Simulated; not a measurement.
Computed with an electronic-structure code on PBE0-D4/def2-TZVP structures; ΔE is electronic, products minus reactants. CCSD(T)/CBS is the MP2 limit (def2-TZVPP, def2-QZVPP) plus CCSD(T) − MP2 in def2-TZVPP, frozen cores. This one scheme is used for every species. Functionals use def2-TZVPP. B3LYP here is the variant with VWN-RPA as its local correlation; programs differ in this. HSE06 is defined as in plane-wave codes. Triplets are unrestricted, without spin–orbit coupling. One conformer a species, not always the lowest.

Reaction (formal loss of a carbene): `CO[Si]Cl` → `[CH2]` (triplet) + `O[Si]Cl`

```
             level  ΔE (kJ/mol)  difference from CCSD(T)/CBS
       LDA (SPW92)        459.2                         75.6
            PBE-D4        394.2                         10.6
         revPBE-D4        381.6                         -2.0
           BLYP-D4        387.1                          3.5
         r2SCAN-D4        364.4                        -19.2
           PBE0-D4        383.2                         -0.4
          B3LYP-D4        384.8                          1.2
        r2SCANh-D4        361.8                        -21.8
        r2SCAN0-D4        358.5                        -25.1
          HSE06-D4        383.6                          0.0
          BHLYP-D4        372.3                        -11.3
      CAM-B3LYP-D4        388.1                          4.5
           ωB97M-V        387.6                          4.0
            B2PLYP        378.7                         -4.9
          PBE-QIDH        379.2                         -4.4
               PBE        387.8                          4.2
            revPBE        362.8                        -20.8
            r2SCAN        362.8                        -20.8
              PBE0        377.7                         -5.9
             B3LYP        374.5                         -9.1
           r2SCANh        360.1                        -23.5
           r2SCAN0        356.5                        -27.1
             HSE06        378.4                         -5.2
             BHLYP        364.4                        -19.2
         CAM-B3LYP        382.4                         -1.2
RPA@PBE/def2-TZVPP        372.1                        -11.5
       HF/def2-SVP        260.8                       -122.8
      MP2/def2-SVP        380.9                         -2.7
  CCSD(T)/def2-SVP        377.0                         -6.6
     HF/def2-TZVPP        245.5                       -138.1
    MP2/def2-TZVPP        383.0                         -0.6
SCS-MP2/def2-TZVPP        388.0                          4.4
   CCSD/def2-TZVPP        362.9                        -20.7
CCSD(T)/def2-TZVPP        374.1                         -9.5
     HF/def2-QZVPP        246.1                       -137.5
    MP2/def2-QZVPP        388.7                          5.1
SCS-MP2/def2-QZVPP        394.8                         11.2
      HF/CBS(def2)        246.2                       -137.4
     MP2/CBS(def2)        392.5                          8.9
    CCSD/CBS(def2)        372.4                        -11.2
       CCSD(T)/CBS        383.6                            0
```

Largest T1 diagnostic among the species: 0.014.

From r2SCAN to r2SCAN0 (25 % exact exchange), in def2-TZVPP and without D4, ΔE moves by −6.2 kJ/mol. The D4 term adds +10.3 kJ/mol with B3LYP and +5.5 kJ/mol with PBE0; it sums over pairs of atoms, weighted by their polarisabilities, and B3LYP, whose exchange is more repulsive, gets the larger term. At CCSD(T), def2-SVP lies −6.6 kJ/mol from the extrapolated value and def2-TZVPP −9.5 kJ/mol.

CCSD(T)/CBS has its own doubt, a few kJ/mol and more with outer-core shells, so smaller differences from it don't rank the levels.

Wall-clock times of runs on species here (3 to 7 atoms): CCSD(T)/def2-SVP single point (3 runs), 0.46 to 1.9 s each; BHLYP-D4/def2-TZVPP single point (3 runs), 0.41 to 2.9 s each; CAM-B3LYP-D4/def2-TZVPP single point (3 runs), 0.51 to 3.1 s each; HSE06-D4/def2-TZVPP single point (2 runs), 1.2 to 3 s each; CCSD(T)/def2-TZVPP single point (3 runs), 1 to 48 s each; PBE0-D4/def2-TZVP vibrational analysis (3 runs), 1.9 to 85 s each. They ran on 2 threads of AMD EPYC 7R13 (where recorded). Some hosts were shared, and the program was a development build.
